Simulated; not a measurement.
All-electron atom: the calcium ion Ca2+ in [Ne] 3s1.75 3p6 4s0.25 (fractional occupations, a model configuration). All-electron calculation, Dirac Kohn-Sham, PBEsol, spin-unpolarised, spherical densities, finite nucleus; Fermi nuclear charge, rms radius 3.4776 fm. Program: a radial shooting solver on a logarithmic mesh with Libxc functionals.

Normalised radial functions P(r) = r R(r) (large component), r in bohr:

```
   r/bohr * 3p1/2, o 4s1/2 (the largest magnitude, 0.906, reaches the edge; | marks zero, & curves that meet)
 0.003263                             *o
 0.004868                             *o
 0.007205                             *o
  0.01075                             * o
  0.01591                             |*o
  0.02373                             |* o
  0.03512                             | *o
  0.05239                             |  o*
  0.07816                             | o    *
   0.1157                            o|          *
   0.1726                         o   |             *
   0.2554                       o     |            *
    0.381                           o |  *
   0.5638                *            |    o
   0.8411  *                          |         o
    1.255  *                          |  o
    1.857             *    o          |
     2.77          o             *    |
      4.1               o            *|
    6.116                         o   *
    9.052                             &
```

3p1/2: eigenvalue -45.184 eV, 1 radial node at r = 0.417 bohr, <r> = 1.24 bohr, 90 % of the charge inside 1.91 bohr. 4s1/2: eigenvalue -15.236 eV, 3 radial nodes at r = 0.101, 0.438, 1.39 bohr, <r> = 3.22 bohr, 90 % of the charge inside 4.69 bohr.

Time and hardware: the calculation behind this needed 0.09 s (wall time) on one thread (processor not recorded).
